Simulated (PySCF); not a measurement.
C2H5I, charge -1, doublet, at the geometry of the source list (a state made from the parent by changing its charge; the spin is typed, not shown lowest) (all electrons, no relativity) (in this run its highest filled SCF level lies above zero, so its values depend strongly on the basis, on diffuse functions most of all). Base run: PBE0/6-311G** (PySCF).

Input for PySCF:
```python
from pyscf import gto, scf, dft

mol = gto.Mole()
mol.atom = '''
    C    -0.77360000    0.27010000    0.08430000
    C     0.54870000   -0.42420000   -0.14430000
    I     2.22910000    0.84980000    0.34860000
    H    -0.88870000    0.55950000    1.12690000
    H    -1.58520000   -0.40850000   -0.17680000
    H    -0.85900000    1.16230000   -0.53280000
    H     0.64940000   -1.30750000    0.48120000
    H     0.67930000   -0.70150000   -1.18710000
'''
mol.basis = '6-311g**'
mol.charge = -1
mol.spin = 1
mol.verbose = 4
mol.build()

mf = dft.UKS(mol)
mf.xc = 'pbe0'
mf.kernel()
```

Variants of this job, named by their change:

| change | ΔE vs base (kcal/mol) | <S^2> | SCF cycles |
|---|---|---|---|
| base | 0.000 | 0.753 | 12 |
| charge = 1; multiplicity = 2; reference = restricted open-shell | 196.7 | 0.750 | 12 |
| charge = -1; multiplicity = 6 | 350.5 | 8.757 | 30 |
| charge = 0; multiplicity = 3 | 78.2 | 2.005 | 12 |
| charge = -2; multiplicity = 1 | 160.3 | 0.000 | 14 |
| charge = 0; multiplicity = 1 | -25.32 | 0.000 | 10 |
| charge = 0; multiplicity = 3; reference = restricted open-shell | 79.5 | 2.000 | 12 |
| reference = restricted open-shell | 0.71 | 0.750 | 12 |
| charge = 1; multiplicity = 2 | 196.0 | 0.753 | 13 |
| charge = -1; multiplicity = 4 | 150.0 | 3.756 | 15 |

Open shells are given as the SCF converged; they aren't shown to be the lowest states, and a large step between rows can be another state.

All states are at the same geometry, so the differences are vertical. Another spin state of an ion may lie lower. Anions depend strongly on diffuse functions, and one that lies above the neutral species isn't bound at this level. A row whose <S^2> is well above S(S+1) is a mixture of spin states.
